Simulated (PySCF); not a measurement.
**MP2, SCS-MP2 and SOS-MP2 from spin components**

System: C₄H₆O (SMILES CC1=CCO1), singlet, at a GFN2-xTB geometry. Level: MP2/def2-SVP run with PySCF. Sums are taken with unrounded values, so a last digit can differ.

Here is a job for PySCF.
```python
from pyscf import gto, scf, mp

mol = gto.M(
    atom='''
C     1.89220437   -0.00750394   -0.14222881
C     0.41896340   -0.09370374   -0.07917622
C    -0.57202078   -0.91914544   -0.43436278
C    -1.53191376    0.07635709    0.15155847
O    -0.38553319    0.88752287    0.48798788
H     2.19108896    0.88056737   -0.69765491
H     2.30515830    0.07226135    0.86256338
H     2.29036772   -0.89285445   -0.63001465
H    -0.67679462   -1.86528358   -0.91687070
H    -2.19251385    0.59580521   -0.54215068
H    -2.07644031   -0.22670273    1.04548061
''',
    basis='def2-svp',
    verbose=4,
    max_memory=1800,
)

mf = scf.RHF(mol)
mf.kernel()

pt = mp.MP2(mf, frozen=5)
pt.kernel()
print('E(MP2) = %.10f' % pt.e_tot)
```

It gave an SCF energy of -229.582124 Eh, a same-spin correlation energy of -0.178364 Eh and an opposite-spin one of -0.543216 Eh.

Q: Work out the MP2, SCS-MP2 (6/5 and 1/3) and SOS-MP2 (1.3 and 0) correlation and total energies.

A: MP2: -0.543216 + (-0.178364) = -0.721580 Eh, total -230.303704 Eh, as the program printed. SCS-MP2: 1.2 × (-0.543216) + (-0.178364)/3 = -0.711314 Eh, total -230.293438 Eh. SOS-MP2: 1.3 × (-0.543216) = -0.706181 Eh, total -230.288306 Eh. Opposite spins carry 75 % of the MP2 correlation; same-spin pairs are already kept apart by exchange.
